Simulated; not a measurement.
Program: an electronic-structure code. Geometries: PBE0-D4/def2-TZVP. ΔE: electronic, gas phase. CCSD(T)/CBS adds triple-zeta CCSD(T) − MP2 to the extrapolated MP2 energy (def2 sets, frozen cores). Functionals use def2-TZVPP. B3LYP here is the variant with VWN-RPA as its local correlation; programs differ in this. HSE06 is defined as in plane-wave codes. Scalar relativity is left out up to krypton. One conformer a species, not always the lowest.

Consider the formal exchange of groups at a C–Al bond: `[CH3][Al]([OH])[SiH3]` + `[F][ZnH]` → `[CH3][Zn][F]` + `[OH][AlH][SiH3]`.

```json
{"level": "LDA (SPW92)", "ΔE (kJ/mol)": "18.8", "difference from CCSD(T)/CBS": "4.2"}
{"level": "PBE-D4", "ΔE (kJ/mol)": "18.9", "difference from CCSD(T)/CBS": "4.3"}
{"level": "revPBE-D4", "ΔE (kJ/mol)": "19.6", "difference from CCSD(T)/CBS": "5.0"}
{"level": "r2SCAN-D4", "ΔE (kJ/mol)": "21.4", "difference from CCSD(T)/CBS": "6.8"}
{"level": "B97M-V", "ΔE (kJ/mol)": "18.6", "difference from CCSD(T)/CBS": "4.0"}
{"level": "PBE0-D4", "ΔE (kJ/mol)": "19.7", "difference from CCSD(T)/CBS": "5.1"}
{"level": "B3LYP-D4", "ΔE (kJ/mol)": "18.8", "difference from CCSD(T)/CBS": "4.2"}
{"level": "r2SCANh-D4", "ΔE (kJ/mol)": "21.4", "difference from CCSD(T)/CBS": "6.8"}
{"level": "r2SCAN0-D4", "ΔE (kJ/mol)": "21.3", "difference from CCSD(T)/CBS": "6.7"}
{"level": "BHLYP-D4", "ΔE (kJ/mol)": "19.6", "difference from CCSD(T)/CBS": "5.0"}
{"level": "CAM-B3LYP-D4", "ΔE (kJ/mol)": "18.6", "difference from CCSD(T)/CBS": "4.0"}
{"level": "ωB97X-V", "ΔE (kJ/mol)": "17.6", "difference from CCSD(T)/CBS": "3.0"}
{"level": "B2PLYP", "ΔE (kJ/mol)": "15.4", "difference from CCSD(T)/CBS": "0.8"}
{"level": "PBE-QIDH", "ΔE (kJ/mol)": "17.1", "difference from CCSD(T)/CBS": "2.5"}
{"level": "PBE", "ΔE (kJ/mol)": "16.8", "difference from CCSD(T)/CBS": "2.2"}
{"level": "revPBE", "ΔE (kJ/mol)": "16.2", "difference from CCSD(T)/CBS": "1.6"}
{"level": "r2SCAN", "ΔE (kJ/mol)": "20.6", "difference from CCSD(T)/CBS": "6.0"}
{"level": "B3LYP", "ΔE (kJ/mol)": "15.7", "difference from CCSD(T)/CBS": "1.1"}
{"level": "r2SCANh", "ΔE (kJ/mol)": "20.6", "difference from CCSD(T)/CBS": "6.0"}
{"level": "r2SCAN0", "ΔE (kJ/mol)": "20.4", "difference from CCSD(T)/CBS": "5.8"}
{"level": "HSE06", "ΔE (kJ/mol)": "17.8", "difference from CCSD(T)/CBS": "3.2"}
{"level": "BHLYP", "ΔE (kJ/mol)": "16.9", "difference from CCSD(T)/CBS": "2.3"}
{"level": "CAM-B3LYP", "ΔE (kJ/mol)": "16.5", "difference from CCSD(T)/CBS": "1.9"}
{"level": "LC-ωPBE", "ΔE (kJ/mol)": "17.7", "difference from CCSD(T)/CBS": "3.1"}
{"level": "RPA@PBE/def2-TZVPP", "ΔE (kJ/mol)": "15.0", "difference from CCSD(T)/CBS": "0.4"}
{"level": "HF/def2-SVP", "ΔE (kJ/mol)": "16.0", "difference from CCSD(T)/CBS": "1.4"}
{"level": "MP2/def2-SVP", "ΔE (kJ/mol)": "13.0", "difference from CCSD(T)/CBS": "-1.6"}
{"level": "CCSD/def2-SVP", "ΔE (kJ/mol)": "14.3", "difference from CCSD(T)/CBS": "-0.3"}
{"level": "CCSD(T)/def2-SVP", "ΔE (kJ/mol)": "14.5", "difference from CCSD(T)/CBS": "-0.1"}
{"level": "HF/def2-TZVPP", "ΔE (kJ/mol)": "18.3", "difference from CCSD(T)/CBS": "3.7"}
{"level": "MP2/def2-TZVPP", "ΔE (kJ/mol)": "13.3", "difference from CCSD(T)/CBS": "-1.3"}
{"level": "SCS-MP2/def2-TZVPP", "ΔE (kJ/mol)": "13.4", "difference from CCSD(T)/CBS": "-1.2"}
{"level": "CCSD/def2-TZVPP", "ΔE (kJ/mol)": "16.9", "difference from CCSD(T)/CBS": "2.3"}
{"level": "CCSD(T)/def2-TZVPP", "ΔE (kJ/mol)": "17.0", "difference from CCSD(T)/CBS": "2.4"}
{"level": "HF/def2-QZVPP", "ΔE (kJ/mol)": "17.9", "difference from CCSD(T)/CBS": "3.3"}
{"level": "MP2/def2-QZVPP", "ΔE (kJ/mol)": "11.8", "difference from CCSD(T)/CBS": "-2.8"}
{"level": "SCS-MP2/def2-QZVPP", "ΔE (kJ/mol)": "12.2", "difference from CCSD(T)/CBS": "-2.4"}
{"level": "HF/CBS(def2)", "ΔE (kJ/mol)": "17.9", "difference from CCSD(T)/CBS": "3.3"}
{"level": "MP2/CBS(def2)", "ΔE (kJ/mol)": "10.9", "difference from CCSD(T)/CBS": "-3.7"}
{"level": "CCSD/CBS(def2)", "ΔE (kJ/mol)": "14.5", "difference from CCSD(T)/CBS": "-0.1"}
{"level": "CCSD(T)/CBS", "ΔE (kJ/mol)": "14.6", "difference from CCSD(T)/CBS": "0"}
```

Largest T1 diagnostic among the species: 0.018.

Leaving LDA and LC-ωPBE aside and taking each functional with its dispersion term where it has one, the values spread over 6.0 kJ/mol, from B2PLYP to r2SCANh-D4. The D4 term adds +3.1 kJ/mol with B3LYP and +1.9 kJ/mol with PBE0; it sums over pairs of atoms, weighted by their polarisabilities, and B3LYP, whose exchange is more repulsive, gets the larger term.

Wall-clock times of runs on species here (3 to 11 atoms): revPBE-D4/def2-TZVPP single point (4 runs), 0.65 to 2 s each on 2 to 4 threads; BHLYP-D4/def2-TZVPP single point (4 runs), 0.95 to 3.7 s each on 2 to 4 threads; B3LYP-D4/def2-TZVPP single point (4 runs), 1.1 to 4.8 s each on 2 to 4 threads; r2SCAN0-D4/def2-TZVPP single point (4 runs), 1.3 to 6 s each on 2 to 4 threads; PBE0-D4/def2-TZVP relaxation (4 runs), 4.9 to 85 s each on 2 to 4 threads; CCSD(T)/def2-TZVPP single point (2 runs), 29 s to 4.5 min each on 2 threads. They ran on various AMD EPYC, Arm Neoverse and Intel Xeon processors. The hosts were shared with other jobs. The program was a development build.
